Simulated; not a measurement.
The same carbene extrusion along the group F, Cl, Br.

Program: an electronic-structure code. Geometries: PBE0-D4/def2-TZVP. ΔE: electronic, gas phase. CCSD(T)/CBS adds triple-zeta CCSD(T) − MP2 to the extrapolated MP2 energy (def2 sets, frozen cores). This one scheme is used for every species. Functionals use def2-TZVPP. B3LYP here is the variant with VWN-RPA as its local correlation; programs differ in this. Triplets are unrestricted, without spin–orbit coupling. def2 core potentials past Kr. For Br, Sn outer-core shells are correlated without core-valence functions, which leaves a few kJ/mol of doubt a bond. Scalar relativity is left out up to krypton. One conformer a species, not always the lowest.

| reaction | HF/CBS(def2) (eV) | B2PLYP (eV) | CCSD/CBS(def2) (eV) | B3LYP-D4 (eV) |
| --- | --- | --- | --- | --- |
| `C[CH2][Sn][F]` → `[CH3][Sn][F]` + `[CH2]` (triplet) | 2.82 | 4.27 | 4.26 | 4.31 |
| `C[CH2][Sn][Cl]` → `[CH3][Sn][Cl]` + `[CH2]` (triplet) | 2.82 | 4.27 | 4.27 | 4.31 |
| `C[CH2][Sn][Br]` → `[CH3][Sn][Br]` + `[CH2]` (triplet) | 2.82 | 4.27 | 4.28 | 4.31 |

Give the CCSD(T)/CBS values in the same order. (Estimate.)

Computed: 4.38, 4.40, 4.40 eV.

Largest T1 diagnostic: 0.015, for `[CH3][Sn][F]`.

Wall-clock times of runs on species here (3 to 9 atoms): PBE0-D4/def2-TZVPP single point (7 runs), 0.5 to 2.9 s each; PBE0-D4/def2-TZVP vibrational analysis (7 runs), 1.9 s to 1.9 min each. They ran on 2 to 4 threads of various AMD EPYC, Arm Neoverse and Intel Xeon processors (where recorded). Some hosts were shared with other jobs. The program was a development build.
